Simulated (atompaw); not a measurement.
## Before and after: PAW (atompaw) potential for radium

Ra (Z = 88), PAW, made with atompaw 4.2.0.5 (PBEsol, scalar-relativistic). Core [Rn], reference 6d0 7s2 7p0. Waves: 7s (bound): rc 3.00 bohr; 7s channel at 0.75 Ry: rc 3.00 bohr; 7p (bound, empty): rc 3.00 bohr; 7p channel at 4.45 Ry: rc 3.00 bohr; 6d (bound, empty): rc 3.00 bohr; 6d channel at 2.25 Ry: rc 3.00 bohr. Local part: vpsmatchnc scheme with l = 3 at 0 Ry, radius 2.40 bohr. Core correction: smooth core density matched at 2.45 bohr. Augmentation charge: besselshape compensation charge, radius 2.85 bohr; PAW radius 3.00 bohr; waves and projectors: custom polynom vanderbiltortho.

Change: augmentation besselshape compensation charge, radius 2.85 bohr; PAW radius 3.00 bohr; waves and projectors: custom polynom2 7 10 vanderbiltortho.

Cutoffs: the cutoffs (Ry, on a coarse ladder) from which the occupation-weighted sum of valence levels, in a spherical-Bessel basis at the reference potential, stays within 10 and 1 mRy of its value at 400 Ry; they do not see the model core or the augmentation charge, which bear on the density cutoff.

Problem. What does the change do?

Solution. Both files are very soft, the changed one slightly harder (loose and tight cutoff 6 and 6 Ry → 6 and 8 Ry on this coarse ladder); both files keep a bound ghost (p, s); the range in which the s phases agree narrows (upper end 4.9 → 3.0); the range in which the d phases agree narrows (upper end 3.3 → 1.4).

```tsv
quantity	base	changed
cutoff, loose	6 Ry	6 Ry
cutoff, tight	6 Ry	8 Ry
bound ghosts	s, p	s, p
s: phases at 3.02 bohr within 0.05 rad from the reference energy up to (Ry; the scan ends near 5)	4.9	3.0
p: phases at 3.02 bohr within 0.05 rad from the reference energy up to (Ry; the scan ends near 5)	0.6	1.2
d: phases at 3.02 bohr within 0.05 rad from the reference energy up to (Ry; the scan ends near 5)	3.3	1.4
lowest overlap eigenvalue by channel	s 0.35, p 0.57, d 0.98	s 0.35, p 0.53, d 0.85
```

 A true bound ghost makes a file unfit for plane-wave use even where its test errors are small: the radial tests pick states by their node count and pass the ghost by. The cutoffs see the waves, projectors and local potential, not the compensation charge or the core.

Time and hardware: of two timed runs behind this, the shorter took 8.3 s of wall time and the longer 9 s, on one thread (processor not recorded).
